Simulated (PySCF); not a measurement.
## Si4GeH12O3

The system: Si4GeH12O3, a molecule; neutral, singlet. The structure, one conformer, was relaxed in the gas phase by PBE0-D3(BJ)/def2-SVP. No frequency run checks that it is a minimum.

SMILES: [SiH3]O[Si]([GeH3])(O[SiH3])O[SiH3]

Coordinates in Å:
```
Si1    -0.794   -2.182    2.069
O2     -0.845   -0.752    1.230
Si3    -0.495    0.088   -0.139
O4      0.961   -0.410   -0.738
Si5     2.543   -0.735   -0.335
O6     -0.398    1.676    0.277
Si7     0.351    3.124   -0.037
Ge8    -2.163   -0.236   -1.777
H9      0.627   -2.591    2.286
H10    -1.499   -3.253    1.304
H11    -1.463   -1.982    3.384
H12     2.943    0.041    0.877
H13     3.410   -0.351   -1.484
H14     2.699   -2.193   -0.057
H15    -0.066    3.640   -1.375
H16    -0.045    4.096    1.019
H17     1.835    2.949   -0.026
H18    -2.302   -1.729   -2.131
H19    -3.522    0.265   -1.253
H20    -1.823    0.540   -3.062
```

Shieldings: GIAO PBE0/pcSseg-1. Shifts are against computed references at the same level: H TMS (σ 31.27 ppm), Si TMS (σ 352.0 ppm). Core levels by delta-SCF with SCAN, pcX-2 on the ionised atom and pcseg-1 elsewhere, spin-free X2C (2p3/2 is the spin-free 2p value less a third of a first-order spin-orbit splitting); from the vacuum level, for chosen atoms.

Problem. Give the NMR and core-level values of the distinct atoms.

Solution. 
| atoms | bonded to | σ (ppm) | δ (ppm) | core level (eV) |
| --- | --- | --- | --- | --- |
| Si1 | 1 O + 3 H | 392.8 | -40.8 | 2p3/2 107.63 |
| O2 | 2 Si | 262.9 | - | 1s 537.81 |
| Si3 | 1 Ge + 3 O | 402.5 | -50.5 | 2p3/2 107.95 |
| O4 | 2 Si | 266.3 | - | 1s 537.82 |
| Si5 | 1 O + 3 H | 390.8 | -38.8 | - |
| O6 | 2 Si | 263.4 | - | 1s 537.79 |
| Si7 | 1 O + 3 H | 392.3 | -40.3 | - |
| Ge8 | 1 Si + 3 H | 1700.4 | - | - |
| H9 H10 H11 | 1 Si | 26.18 | 5.09 | - |
| H12 H13 H14 | 1 Si | 26.13 | 5.13 | - |
| H15 H16 H17 | 1 Si | 26.22 | 5.05 | - |
| H18 H19 H20 | 1 Ge | 27.92 | 3.34 | - |

Values are those of this one static structure, with the three H of a rotating XH3 group averaged; atoms that internal rotation interchanges would show their mean in an NMR spectrum.

Problem. Which of Si1, Si3 holds its core electrons tightest, and by how much against the loosest?

Solution. Si3 (bonded to 1 Ge + 3 O), by 0.32 eV over Si1 (bonded to 1 O + 3 H).

Problem. By CAM-B3LYP/def2-SVPD (TDDFT singlets, Tamm-Dancoff triplets, ionisation by delta-SCF), where does absorption start, and what does vertical ionisation take?

Solution. The lowest singlet lies at 7.17 eV (f 0.113), the lowest triplet at 6.71 eV; vertical ionisation takes 10.01 eV.

Shieldings and excitations lack spin-orbit coupling, which matters at and next to atoms heavier than Zn.

The 3 runs behind this took 22 min in all, one thread each of Arm Neoverse N1 on a shared host, launched as `OMP_NUM_THREADS=1 python cluster_run.py task.json out`.
